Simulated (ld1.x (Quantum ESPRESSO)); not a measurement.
## Pseudopotential generation for phosphorus: PAW, PBE, scalar-relativistic.

```
Element                 : phosphorus
Generator               : ld1.x (Quantum ESPRESSO) 7.5
Type                    : PAW
Functional              : PBE
Relativity              : scalar-relativistic
Frozen core             : [He]
Valence charge          : 13
Reference configuration : 2s2 2p6 3s2 3p3
Partial waves           : 2s (bound): rcut 0.85, rcutus 0.95 bohr; 3s (bound): rcut 0.85, rcutus 0.95 bohr; 2p (bound): rc 0.70 bohr; 3p (bound): rc 0.70 bohr; 3d channel at 0.05 Ry: rcut 0.75, rcutus 0.90 bohr; 3d channel at 1.4 Ry: rcut 0.75, rcutus 0.90 bohr
Local potential         : all-electron potential smoothed inside 0.90 bohr (lloc = -1)
Core correction         : Bessel-smoothed model core inside 0.30 bohr
Augmentation charge     : PSQ, radius 0.50 bohr
```

All-electron outer shells of the reference configuration (PBE, scalar-relativistic, ld1.x):

```
shell  level (eV)  outermost node (bohr)  outermost maximum (bohr)
   1s    -2084.17                      –                      0.07
   2s     -173.99                   0.14                      0.42
   2p     -124.49                      –                      0.36
   3s      -13.97                   0.65                      1.58
   3p       -5.51                   0.64                      1.83
```

(1) Does the generator finish with these settings?

Answers

(1) No. ld1.x (Quantum ESPRESSO) 7.5 stopped with "invmat: error in DGETRF": a PAW channel has rcut = rcutus, so it is not pseudised and its block of the matrix B = ⟨φ|χ⟩ is zero.

Timing: the calculation behind this lasted 0.67 s of wall time on one thread (processor not recorded).
